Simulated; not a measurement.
Results of a calculation; reference values are marked as such.
Correlation energies from several functionals, in hartree. Species: O4+ [He] 2s2; Rn [Rn]. Code: a radial shooting solver on a logarithmic mesh with Libxc functionals. Model: non-relativistic Kohn-Sham, exchange-only B88, spin-polarised, spherical densities, point nucleus. Every spin shell is full or empty, so the densities are truly spherical. Functionals are evaluated on that one density, not self-consistently.

\begin{tabular}{lrr}
functional & O4+ & Rn \\ \hline
PW92 & -0.30769 & -8.9890 \\
VWN5 & -0.30911 & -9.0245 \\
Wigner & -0.20649 & -4.6449 \\
PBE & -0.10076 & -5.3203 \\
PBEsol & -0.12474 & -5.9495 \\
LYP & -0.12389 & -4.6671 \\
PW91 & -0.11685 & -5.7032 \\
AM05 & -0.26997 & -8.4785 \\
OP (B88) & -0.13397 & -4.5769 \\
TPSS & -0.10266 & -5.3181 \\
revTPSS & -0.10725 & -5.3638 \\
r2SCAN & -0.10313 & -5.3641 \\
B95 & -0.13213 & -6.6035 \\
Tao-Mo & -0.079197 & -5.2011 \\
\end{tabular}

Time and hardware: of two timed runs behind this, the shorter took 0.12 s of wall time and the longer 0.5 s, on one thread (processor not recorded).
